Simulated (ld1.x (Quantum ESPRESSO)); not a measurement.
**Cm (Z = 96): RRKJ pseudisation with LDA (PZ), fully relativistic reference atom.**

curium (Cm), norm-conserving RRKJ (Kleinman–Bylander form), made with ld1.x (Quantum ESPRESSO) 7.5 (LDA (PZ), fully relativistic). Core [Xe] 4f14 5d10, reference 5f8 6s2 6p6 6d0 7s2 7p0. Waves: 6p (bound): rc 2.35 bohr; 6d (bound, empty): rc 2.45 bohr; 5f (bound): rc 0.90 bohr; 6s (bound): rc 2.35 bohr. Local part: the s channel. Core correction: Bessel-smoothed model core, default radius (core density twice the valence density). rho0 = 0.01.

Open shells are filled in proportion to 2j + 1 (rel_dist='average').

Occupied shells without a wave of their own: 7s. They enter only through the test configuration that unscreens the potential, and ld1.x also counts them in the model core charge.

Poles of the logarithmic derivatives, all-electron (AE) and pseudo (PS). s: poles at -3.8, 3.9 (AE) and -3.7, 1.5 (PS) Ry. p1/2: poles at -2.1 (AE) and -2.1, 1.2 (PS) Ry. p3/2: poles at -1.0 (AE) and -0.9, 4.5 (PS) Ry. d3/2: poles at 1.5 (AE) and 1.5 (PS) Ry. d5/2: poles at 1.7 (AE) and 1.7 (PS) Ry. f5/2: poles at -0.1 (AE) and -0.1, 4.9 (PS) Ry. f7/2: poles at -0.0 (AE) and 0.1, 5.0 (PS) Ry. Test radius 2.66 bohr.

- Configuration tests: no test is counted, since the test run did not reproduce the reference configuration

A Bessel basis up to 400 Ry misses an occupied level by 1.22 Ry, so cutoffs and ghosts were not judged. The potential misses its own reference levels by up to 1.8 eV, so it is not fit for use. ld1.x takes every shell without a wave as core, so the model core holds the 7s electrons as well and exchange and correlation see them twice. This cancels in the reference configuration, but the file is broken for other ones, and its errors say nothing about a proper core correction.

Timing: the run behind this took 4.5 s of wall time on one thread (processor not recorded).
